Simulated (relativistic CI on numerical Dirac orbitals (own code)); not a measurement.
## Line list: Electric-dipole lines, Cm⁹⁰⁺

Computed by Dirac-Coulomb-Breit CI, orbitals from a KLI potential per configuration, a model potential for QED, unscaled Slater integrals (own radial code, finite nucleus).

CI space (outside the closed core 1s2): 2s²2p², 2s2p³, 2p⁴, 2s²2p3s, 2s²2p3p, 2p³3s, 2s²2p3d, 2p³3p, 2p³3d, 2s2p²3s, 2s2p²3p, 2s2p²3d, 2s²2p4s, 2s²2p4p, 2s²2p4d, 2s²2p4f, 2s²3s², 2s²3s3p, 2s²3s3d, 2s²2p5s, 2s²3p², 2s²2p5p, 2s²2p5d, 2s²2p5f, 2s²2p5g, 2s²3p3d, 2s2p²4s, 2s2p²4p, 2s2p3s², 2s²3d², 2s2p²4d, 2s2p²4f, 2s2p3s3p, 2s2p3s3d, 2s2p3p², 2s2p3p3d. Levels of other configurations are missing.

```csv
λ vac (Å),Lower,Upper,A (s⁻¹),gf,Branching (%)
0.5738,2s²2p² ¹D2 [3],2s²2p3d ³F°3 [72],4.69e+15,1.62e+00,95.7
0.5745,2s2p³ ³D°3 [9],2s2p²3d ³F4 [214],4.69e+15,2.09e+00,98.0
0.5759,2s²2p² ³P0 [1],2s²2p3d ³D°1 [32],6.35e+15,9.47e-01,88.9
0.5763,2s2p³ ³P°2 [4],2s2p²3d ³D2 [96],5.25e+15,1.31e+00,85.1
0.5765,2s2p³ ¹P°1 [5],2s2p²3d ³F2 [108],6.08e+15,1.51e+00,92.8
0.5765,2s2p³ ³P°2 [4],2s2p²3d ³D3 [93],5.02e+15,1.75e+00,92.2
0.7302,2s²2p² ³P2 [6],2s2p²3p ³D°3 [95],2.67e+15,1.50e+00,85.3
0.7310,2s²2p² ³P2 [6],2s²2p3d ³D°3 [91],4.70e+15,2.64e+00,94.2
0.7331,2s2p³ ⁵S°2 [8],2s2p²3d ³F3 [117],5.91e+15,3.33e+00,95.7
0.7333,2s²2p² ³P1 [2],2s²2p3d ³P°2 [33],2.53e+15,1.02e+00,89.3
0.7333,2s²2p² ¹D2 [3],2s²2p3d ³F°3 [34],4.52e+15,2.55e+00,100.0
0.7334,2s2p³ ³D°3 [9],2s2p²3d ³F4 [123],5.74e+15,4.17e+00,99.3
0.7335,2s2p³ ³D°3 [9],2s2p²3d ³D3 [122],3.44e+15,1.94e+00,77.9
0.7343,2s2p³ ³P°2 [4],2s2p²3d ³D3 [39],4.52e+15,2.56e+00,100.0
0.7346,2s2p³ ³S°1 [11],2s2p²3d ³P2 [131],5.07e+15,2.05e+00,85.3
0.7366,2p⁴ ³P2 [14],2p³3d ³D°3 [154],5.57e+15,3.17e+00,95.5
0.7389,2s2p³ ¹P°1 [5],2s2p²3d ³D2 [40],4.05e+15,1.66e+00,89.3
2.0921,2s²2p3d ³F°2 [31],2s²2p4f ³G3 [138],9.44e+14,4.33e+00,63.4
2.2007,2s²2p3d ³F°3 [34],2s²2p4f ³G4 [143],1.08e+15,7.06e+00,92.4
2.2016,2s2p²3d ³D3 [39],2s2p²4f ³F°4 [159],1.05e+15,6.86e+00,97.9
```

Terms are leading LS components. Brackets give the number of a level in order of energy, since labels repeat. The list gives strong lines, with weight on those to low levels, without lines whose two gauges differ by over a factor of 2.5, among the lowest 382 of 791 levels, so that lines to higher ones, which can be the strongest, are missing. Levels whose partners in the same complex of configurations lie outside the list can be far off, and so can their lines. Rates are taken at the computed energies, electric ones in the length gauge.

At this charge energies of transitions that change n are usually good to better than 1 %, and those within a shell (Δn = 0) to a few per cent.

LS names give the leading component of a level, which can be under half, so a name can repeat, a term be missing and a line seem to break the LS rules.

Run time: the run behind this took 5 s on one thread (processor not recorded).
